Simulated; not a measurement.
Task: All-electron atom: Th IV in [Rn] 5f0.5 7p0.5 (fractional occupations, a model configuration). Method: non-relativistic Kohn-Sham, r2SCAN, spin-polarised, spherical densities, point nucleus; open shells are filled with parallel spins first (spin-orbit coupling, left out, can overturn this in heavy ions); meta-GGA in the generalised Kohn-Sham scheme; relativity is left out, which matters for an element this heavy; computed with a radial shooting solver on a logarithmic mesh with Libxc functionals. Some entries of the table are withheld. Estimate them.

orbital,occ.,eigenvalue (eV),r(max) (bohr)
1s up,1,-96082.36,0.01116
1s down,1,-96082.36,0.01116
2s down,1,-16631.40,0.06039
2s up,1,-16631.40,0.06039
2p up,3,-16071.03,0.04678
2p down,3,-16071.03,0.04678
3s up,1,-4183.932,0.1634
3s down,1,-4183.845,0.1634
3p up,3,-3912.105,0.1532
3p down,3,-3912.025,0.1532
3d up,5,-3405.143,0.1197
3d down,5,-3405.087,0.1197
4s up,1,-1064.726,0.3574
4s down,1,-1064.708,0.3574
4p up,3,-939.6486,0.3545
4p down,3,-939.6263,0.3545
4d up,5,-707.4020,0.3428
4d down,5,-707.3683,0.3428
4f up,7,-388.2037,0.2937
4f down,7,-388.1391,0.2938
5s up,1,-251.3518,0.7436
5s down,1,-251.0339,0.7433
5p up,3,-203.8150,0.7685
5p down,3,-203.4640,0.7682
5d up,5,-121.4484,0.8325
5d down,5,-121.0258,0.8321
6s up,1,(1),(2)
6s down,1,(3),(4)
6p up,3,-44.9821,1.737
6p down,3,-44.7045,1.741
5f up,0.5,(5),1.065
5f down,0,(6),1.063
7p up,0.5,-16.2059,4.049

Result: 
(1) 6s up eigenvalue (eV): -58.7635
(2) 6s up r(max) (bohr): 1.596
(3) 6s down eigenvalue (eV): -58.4255
(4) 6s down r(max) (bohr): 1.598
(5) 5f up eigenvalue (eV): -31.5641
(6) 5f down eigenvalue (eV): -31.0493

Run time: the run behind this needed 0.21 s of wall time on one thread (processor not recorded).
